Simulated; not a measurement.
`CC(Br)(Br)Br` + `[SH][Zn][Cl]` → `C[S][Zn][Cl]` + `BrC(Br)Br` at 298.15 K and 1 bar (substitution at a C–C bond).

Gas-phase electronic energies from the program, PBE0-D4/def2-TZVP geometries. CBS: MP2 limit from def2 TZ/QZ plus the TZ coupled-cluster correction, frozen cores. For Br outer-core shells are correlated without core-valence functions, which leaves a few kJ/mol of doubt a bond. Scalar relativity is left out up to krypton. Each species was taken in one conformer, which may not be the lowest.

| species | CCSD(T)/CBS energy (Eh) | H − E (kJ/mol) | S (J/(mol·K)) |
| --- | --- | --- | --- |
| `CC(Br)(Br)Br` | -7797.85915 | 139.9 | 354.1 |
| `[SH][Zn][Cl]` | -2636.62673 | 42.0 | 306.5 |
| `C[S][Zn][Cl]` | -2675.87800 | 125.1 | 349.6 |
| `BrC(Br)Br` | -7758.59084 | 63.6 | 330.6 |

H − E and S are ideal-gas, rigid-rotor, harmonic terms from PBE0-D4/def2-TZVP, for one conformer and one mirror image of each species. 1 Eh = 2625.50 kJ/mol, R = 8.31446 J/(mol·K).

Q: By hand: ΔE, ΔH, ΔS and ΔG.

A: ΔE = (-2675.87800) + (-7758.59084) − (-7797.85915) − (-2636.62673) = 0.01704 Eh = 44.7 kJ/mol. Δ(H − E) = 125.1 + 63.6 − 139.9 − 42.0 = 6.8, so ΔH = 51.5 kJ/mol. ΔS = 349.6 + 330.6 − 354.1 − 306.5 = 19.6 J/(mol·K). ΔG = 51.5 − 298.15 × (19.6)/1000 = 45.7 kJ/mol.

Q: By hand: the equilibrium constant, and the temperature at which ΔG would vanish if ΔH and ΔS stayed fixed.

A: log₁₀ K = −ΔG/(RT ln 10) = -8.0. ΔG = 0 at ΔH/ΔS = 2628 K, far beyond where these terms or the molecules hold.

ΔH outweighs TΔS. A doubt of 5 kJ/mol in ΔE shifts log₁₀ K by 0.9 here. Other conformers and mirror images would add mixing entropy, several J/(mol·K) or more a flexible species. These are equilibria of isolated gas molecules and say nothing of rates. Largest T1 diagnostic: 0.014 (customary marks: 0.02 for closed shells, 0.045 for open ones).

Wall times of runs on species here (4 to 8 atoms): PBE0-D4/def2-TZVP relaxation (4 runs), 7 to 27 s each on 2 to 4 threads, plus one NVIDIA H100 GPU for one of the runs; PBE0-D4/def2-TZVP vibrational analysis (4 runs), 20 s to 1.9 min each on 2 to 4 threads, plus one NVIDIA H100 GPU for one of the runs. They ran on various AMD EPYC, Arm Neoverse and Intel Xeon processors. The hosts and some GPUs were shared, so the times are rough. The program was a development build.
